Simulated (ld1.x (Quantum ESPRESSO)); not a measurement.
## Logarithmic derivatives: technetium (Tc), ultrasoft

```
Element                 : Tc
Generator               : ld1.x (Quantum ESPRESSO) 7.5
Type                    : ultrasoft
Functional              : LDA (PZ)
Relativity              : scalar-relativistic
Frozen core             : [Ar] 3d10 4s2
Valence charge          : 13
Reference configuration : 4p6 4d5 5s0 5p0 (charge +2)
Partial waves           : 5s (bound, empty): rcut 2.00, rcutus 2.75 bohr; 5s channel at 2.85 Ry: rcut 2.00, rcutus 2.75 bohr; 4p (bound): rcut 2.20, rcutus 2.40 bohr; 5p (bound, empty): rcut 2.20, rcutus 2.40 bohr; 4d (bound): rcut 2.20, rcutus 2.35 bohr; 4d channel at -0.55 Ry: rcut 2.20, rcutus 2.35 bohr
Local potential         : all-electron potential smoothed inside 2.50 bohr (lloc = -2)
Core correction         : a·sin(br)/r model core inside 1.75 bohr
Augmentation charge     : PSQ, inside the norm-conserving radii
```

The phase is arctan(r·u′/u) with u = r·R(r), unwrapped; energies in Ry, scanned from -7 to 5 Ry. A pole is an energy at which the radial function vanishes at the test radius. The pseudo phase is shifted by a multiple of π to meet the all-electron one at the reference energy, and phase errors are pseudo minus all-electron; the curves can meet again beyond the range given. Levels narrower than the energy grid can be missing from the lists of poles. n/a: not evaluated, since a narrow level or a reset projector energy made the automatic matching unsafe.

Q: For each channel, where are the poles, and over which energies does the pseudopotential scatter like the atom?

A:

```json
{"channel": "s", "radius (bohr)": "2.99", "reference energy (Ry)": "-1.38", "poles, all-electron": "-0.01", "poles, pseudo": "-0.02", "unbroken range about the reference energy with phases within 0.05 rad": "n/a", "phase error 1 Ry above the reference energy (rad)": "n/a"}
{"channel": "p", "radius (bohr)": "2.99", "reference energy (Ry)": "-0.97", "poles, all-electron": "-4.52, 0.99", "poles, pseudo": "-4.52, 1.05", "unbroken range about the reference energy with phases within 0.05 rad": "below 2.9", "phase error 1 Ry above the reference energy (rad)": "+0.003"}
{"channel": "d", "radius (bohr)": "2.99", "reference energy (Ry)": "-1.67", "poles, all-electron": "-1.49, 2.90", "poles, pseudo": "-1.49, 2.91", "unbroken range about the reference energy with phases within 0.05 rad": "the whole range", "phase error 1 Ry above the reference energy (rad)": "+0.000"}
```

Phases in the s channel:

```json
{"E (Ry)": "-7.00", "all-electron": "1.420", "pseudo": "-1.718"}
{"E (Ry)": "-6.74", "all-electron": "1.409", "pseudo": "-1.722"}
{"E (Ry)": "-6.48", "all-electron": "-1.714", "pseudo": "-1.727"}
{"E (Ry)": "-6.22", "all-electron": "-1.727", "pseudo": "-1.732"}
{"E (Ry)": "-5.96", "all-electron": "-1.734", "pseudo": "-1.737"}
{"E (Ry)": "-5.70", "all-electron": "-1.740", "pseudo": "-1.742"}
{"E (Ry)": "-5.44", "all-electron": "-1.747", "pseudo": "-1.749"}
{"E (Ry)": "-5.18", "all-electron": "-1.754", "pseudo": "-1.756"}
{"E (Ry)": "-4.92", "all-electron": "-1.762", "pseudo": "-1.764"}
{"E (Ry)": "-4.66", "all-electron": "-1.772", "pseudo": "-1.773"}
{"E (Ry)": "-4.40", "all-electron": "-1.782", "pseudo": "-1.783"}
{"E (Ry)": "-4.14", "all-electron": "-1.795", "pseudo": "-1.796"}
{"E (Ry)": "-3.88", "all-electron": "-1.810", "pseudo": "-1.810"}
{"E (Ry)": "-3.62", "all-electron": "-1.828", "pseudo": "-1.829"}
{"E (Ry)": "-3.36", "all-electron": "-1.850", "pseudo": "-1.851"}
{"E (Ry)": "-3.10", "all-electron": "-1.880", "pseudo": "-1.881"}
{"E (Ry)": "-2.84", "all-electron": "-1.920", "pseudo": "-1.921"}
{"E (Ry)": "-2.58", "all-electron": "-1.978", "pseudo": "-1.979"}
{"E (Ry)": "-2.32", "all-electron": "-2.071", "pseudo": "-2.072"}
{"E (Ry)": "-2.06", "all-electron": "-2.241", "pseudo": "-2.242"}
{"E (Ry)": "-1.80", "all-electron": "-2.613", "pseudo": "-2.614"}
{"E (Ry)": "-1.54", "all-electron": "-3.394", "pseudo": "-3.394"}
{"E (Ry)": "-1.28", "all-electron": "-4.079", "pseudo": "-4.079"}
{"E (Ry)": "-1.02", "all-electron": "-4.383", "pseudo": "-4.383"}
{"E (Ry)": "-0.76", "all-electron": "-4.530", "pseudo": "-4.530"}
{"E (Ry)": "-0.50", "all-electron": "-4.616", "pseudo": "-4.616"}
{"E (Ry)": "-0.24", "all-electron": "-4.674", "pseudo": "-4.674"}
{"E (Ry)": "0.02", "all-electron": "-4.717", "pseudo": "-4.718"}
{"E (Ry)": "0.28", "all-electron": "-4.753", "pseudo": "-4.754"}
{"E (Ry)": "0.54", "all-electron": "-4.785", "pseudo": "-4.786"}
{"E (Ry)": "0.80", "all-electron": "-4.816", "pseudo": "-4.816"}
{"E (Ry)": "1.06", "all-electron": "-4.847", "pseudo": "-4.848"}
{"E (Ry)": "1.32", "all-electron": "-4.882", "pseudo": "-4.883"}
{"E (Ry)": "1.58", "all-electron": "-4.923", "pseudo": "-4.924"}
{"E (Ry)": "1.84", "all-electron": "-4.976", "pseudo": "-4.977"}
{"E (Ry)": "2.10", "all-electron": "-5.050", "pseudo": "-5.051"}
{"E (Ry)": "2.36", "all-electron": "-5.166", "pseudo": "-5.166"}
{"E (Ry)": "2.62", "all-electron": "-5.373", "pseudo": "-5.373"}
{"E (Ry)": "2.88", "all-electron": "-5.798", "pseudo": "-5.798"}
{"E (Ry)": "3.14", "all-electron": "-6.530", "pseudo": "-6.531"}
{"E (Ry)": "3.40", "all-electron": "-7.101", "pseudo": "-7.104"}
{"E (Ry)": "3.66", "all-electron": "-7.378", "pseudo": "-7.381"}
{"E (Ry)": "3.92", "all-electron": "-7.522", "pseudo": "-7.525"}
{"E (Ry)": "4.18", "all-electron": "-7.607", "pseudo": "-7.611"}
{"E (Ry)": "4.44", "all-electron": "-7.664", "pseudo": "-7.668"}
{"E (Ry)": "4.70", "all-electron": "-7.705", "pseudo": "-7.709"}
{"E (Ry)": "4.96", "all-electron": "-7.736", "pseudo": "-7.740"}
```

Cost: the calculation behind this needed 0.98 s (wall time) on one thread (processor not recorded).
